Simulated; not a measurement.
All-electron atom: Sg+ in [Rn] 5f14 6d3 7s2. Calculated with a radial shooting solver on a logarithmic mesh with Libxc functionals: Dirac Kohn-Sham, BLYP, spin-unpolarised, spherical densities, finite nucleus; open shells fill j = l - 1/2 first; Fermi nuclear charge, rms radius 5.97 fm (estimated from 0.836 A^(1/3) + 0.57 fm).

Spin-orbit splittings of the eigenvalues, e(l+1/2) - e(l-1/2), with zeta = 2 splitting/(2l+1) and mean radii in bohr:

| shell | occ. | splitting (eV) | zeta (eV) | <r> j=l-1/2 | <r> j=l+1/2 |
|---|---|---|---|---|---|
| 2p | 6 | 7972 | 5315 | 0.03523 | 0.04757 |
| 3p | 6 | 1903 | 1269 | 0.1093 | 0.1313 |
| 3d | 10 | 346.9 | 138.8 | 0.1122 | 0.1184 |
| 4p | 6 | 529.9 | 353.2 | 0.2488 | 0.2898 |
| 4d | 10 | 90.31 | 36.12 | 0.2820 | 0.2934 |
| 4f | 14 | 25.91 | 7.404 | 0.2738 | 0.2791 |
| 5p | 6 | 144.6 | 96.39 | 0.5179 | 0.6018 |
| 5d | 10 | 21.00 | 8.402 | 0.6469 | 0.6740 |
| 5f | 14 | 3.699 | 1.057 | 0.8533 | 0.8775 |
| 6p | 6 | 25.09 | 16.72 | 1.182 | 1.442 |
| 6d | 3 | 1.548 | 0.6194 | 2.102 | 2.262 |

Run time: the calculation behind this took 0.28 s of wall time on one thread (processor not recorded).
